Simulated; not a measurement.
Results of a calculation; reference values are marked as such.
All-electron atom: No in [Rn] 5f14 7s2 (the NIST ground configuration). Level of theory: Dirac Kohn-Sham, PBEsol, spin-unpolarised, spherical densities, finite nucleus; Fermi nuclear charge, rms radius 5.9 fm (estimated from 0.836 A^(1/3) + 0.57 fm) (a radial shooting solver on a logarithmic mesh with Libxc functionals).

Spin-orbit splittings of the eigenvalues, e(l+1/2) - e(l-1/2), with zeta = 2 splitting/(2l+1) and mean radii in bohr:

shell  occ.  splitting (eV)  zeta (eV)  <r> j=l-1/2  <r> j=l+1/2
2p        6            6483       4322      0.03805      0.04974
3p        6            1533       1022       0.1169       0.1378
3d       10           290.0      116.0       0.1180       0.1240
4p        6           420.0      280.0       0.2666       0.3061
4d       10           73.68      29.47       0.2992       0.3104
4f       14           20.71      5.918       0.2921       0.2974
5p        6               ?          ?       0.5610       0.6438
5d       10           16.26      6.503       0.7007       0.7289
5f       14           2.333     0.6665        1.039        1.088
6p        6           16.50      11.00        1.349        1.655

Estimate the 5p splitting.

Answer. 110.9 eV (zeta = 73.91 eV).

Cost: the calculation behind this took 0.24 s of wall time on one thread (processor not recorded).
